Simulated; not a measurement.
`NB1O[SiH2]1`. Charge 0, multiplicity 1.

Cartesian coordinates in Å:
```
N 1.058 -0.706 -1.194
B 0.203 -0.102 -0.289
O -0.611 0.996 -0.386
Si -0.824 0.391 1.218
H 1.598 -1.521 -0.971
H 1.186 -0.356 -2.130
H -0.398 1.355 2.263
H -2.212 -0.057 1.489
```

Task: What are the harmonic wavenumbers in cm⁻¹ at PBE0-D4/def2-TZVP (finite differences of forces, unscaled)? (Estimate.)

Result: the program gave: 290, 293, 432, 515, 563, 597, 642, 653, 755, 894, 974, 1162, 1518, 1636, 2226, 2237, 3616, 3735.

Task: Is this a minimum?

Result: Yes, all 18 modes are real.

Task: Give the ideal-gas thermochemistry at 298.15 K and 1 bar (rigid rotor, harmonic oscillator; point group Cs, symmetry number 1).

Result: Zero-point energy 136.0 kJ/mol; H(298) − E = 151.7 kJ/mol; entropy 293.3 J/(mol·K), of which translation 162.4, rotation 103.0, vibration 28.0; G(298) − E = 64.2 kJ/mol.

Task: And at 400, 500, 600, 800 and 1000 K?

Result: 
```csv
T (K),H − E (kJ/mol),S (J/mol/K),G − E (kJ/mol)
400,161.1,320.3,32.9
500,171.7,344.1,-0.3
600,183.5,365.5,-35.8
800,209.4,402.7,-112.7
1000,237.7,434.3,-196.5
```

Wall times of runs on this molecule (8 atoms): PBE0-D4/def2-TZVP relaxation, 20 s; PBE0-D4/def2-TZVP vibrational analysis, 69 s. They ran on 2 threads of Arm Neoverse V2. The hosts were shared, and the program was a development build.
